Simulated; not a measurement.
Calculated with an electronic-structure code (gas phase, PBE0-D4/def2-TZVP geometries, no zero-point term in ΔE). CCSD(T)/CBS adds triple-zeta CCSD(T) − MP2 to the extrapolated MP2 energy (def2 sets, frozen cores). For Br outer-core shells are correlated without core-valence functions, which leaves a few kJ/mol of doubt a bond. Scalar relativity is left out up to krypton. Each species was taken in one conformer, which may not be the lowest.

Reaction (formal exchange of groups at the Al–O bond): `C[O][Al]([F])[Br]` + `CCCNC` → `C[NH][Al]([F])[Br]` + `CCCOC`

`C[O][Al]([F])[Br]`:

```xyz
8

C     0.137    1.006    0.831
O    -0.669    0.103    0.124
Al   -0.423   -1.153   -0.937
F    -1.717   -1.956   -1.533
Br    1.625   -1.777   -1.572
H     1.205    0.847    0.643
H    -0.044    0.900    1.904
H    -0.115    2.030    0.541
```

`CCCNC`:

```xyz
16

C     1.316    1.442   -0.354
C     1.225   -0.037   -0.026
C     0.091   -0.369    0.933
N    -1.212   -0.007    0.407
C    -1.700   -0.900   -0.620
H     0.381    1.800   -0.787
H     2.125    1.644   -1.061
H     1.506    2.032    0.548
H     2.161   -0.384    0.426
H     1.108   -0.618   -0.947
H     0.147   -1.441    1.194
H     0.241    0.193    1.861
H    -1.881    0.040    1.163
H    -1.673   -1.965   -0.331
H    -1.106   -0.792   -1.531
H    -2.729   -0.639   -0.874
```

`C[NH][Al]([F])[Br]`:

Cartesian coordinates in Å:
```
C -0.199 1.108 -0.742
N 0.524 0.027 -0.100
Al -0.117 -1.258 0.896
F -1.732 -1.325 1.191
Br 1.227 -2.816 1.776
H 0.135 2.091 -0.392
H -1.264 1.028 -0.519
H -0.090 1.084 -1.832
H 1.516 0.063 -0.278
```

`CCCOC`:

Cartesian coordinates in Å:
```
C 1.524 1.674 -0.402
C 1.034 0.507 0.436
C -0.234 -0.097 -0.119
O -0.635 -1.167 0.696
C -1.808 -1.776 0.240
H 1.737 1.366 -1.429
H 2.441 2.099 0.011
H 0.779 2.474 -0.445
H 1.799 -0.274 0.486
H 0.846 0.827 1.465
H -1.031 0.664 -0.163
H -0.069 -0.449 -1.151
H -2.048 -2.590 0.925
H -2.650 -1.069 0.221
H -1.683 -2.188 -0.772
```

| species | SCS-MP2/def2-QZVPP energy (Eh) |
| --- | --- |
| `C[O][Al]([F])[Br]` | -3029.94066 |
| `CCCNC` | -213.40108 |
| `C[NH][Al]([F])[Br]` | -3010.06269 |
| `CCCOC` | -233.26224 |

(1) Work out ΔE.

Largest T1 diagnostic among the species: 0.010.

Answers

(1) ΔE = (-3010.06269) + (-233.26224) − (-3029.94066) − (-213.40108) = 0.01681 Eh = +0.46 eV. CCSD(T)/CBS gives +0.45 eV.

In def2-TZVPP, CCSD(T) changes the Hartree–Fock value by +0.04 eV (the triples alone add −0.00 eV) and MP2 changes it by +0.08 eV. The D4 term adds +0.05 eV with B3LYP and +0.03 eV with PBE0; it sums over pairs of atoms, weighted by their polarisabilities, and B3LYP, whose exchange is more repulsive, gets the larger term.

B3LYP here is the variant with VWN-RPA as its local correlation; programs differ in this.

Wall-clock times of runs on species here (8 to 16 atoms): PBE0-D4/def2-TZVPP single point (4 runs), 2.8 to 3.2 s each; PBE0-D4/def2-TZVP relaxation (4 runs), 18 to 31 s each; MP2/def2-QZVPP single point (4 runs), 20 to 39 s each; PBE0-D4/def2-TZVP vibrational analysis (4 runs), 2.2 to 3.6 min each; CCSD(T)/def2-TZVPP single point (4 runs), 2.4 to 14 min each. They ran on 4 threads of various AMD EPYC, Arm Neoverse and Intel Xeon processors (where recorded). Some hosts were shared, and the program was a development build.
